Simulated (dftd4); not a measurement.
CBrF2, charge +1, singlet, geometry from GFN2-xTB (a state made from the parent by changing its charge); D4 for r2scan (dftd4).

dftd4 was given this input:
```
$ dftd4 mol.xyz --func r2scan --charge 1 --json dftd4.json --noedisp

# file mol.xyz
4

F     -1.55699791    -1.01206517     0.07374414
C     -0.85015423     0.02709998     0.00640006
F     -1.49079797     1.10534875    -0.09839782
Br     0.92945966    -0.02863292     0.00524237
```

The log (banner, timings and long lists left out):

```
                    ____  _____ _____     ____  _  _
      -------------|  _ \|  ___|_   _|---|  _ \| || |------------
     |             | | | | |_    | | ___ | | | | || |_           |
     |             | |_| |  _|   | ||___|| |_| |__   _|          |
     |             |____/|_|     |_|     |____/   |_|            |
     |             ===================================           |
     |            E. Caldeweyher, S. Ehlert & S. Grimme          |
     |          Mulliken Center for Theoretical Chemistry        |
     |                    University of Bonn                     |
      -----------------------------------------------------------

Rational (Becke-Johnson) damping: r2scan-D4-ATM
---------------------
  s6         1.0000
  s8         0.6019
  s9         1.0000
  a1         0.5156
  a2         5.7734
 alp        16.0000
--------------------

Dispersion energy:      -4.9592374122501E-04 Eh

[Info] JSON dump of results written to 'dftd4.json'
```
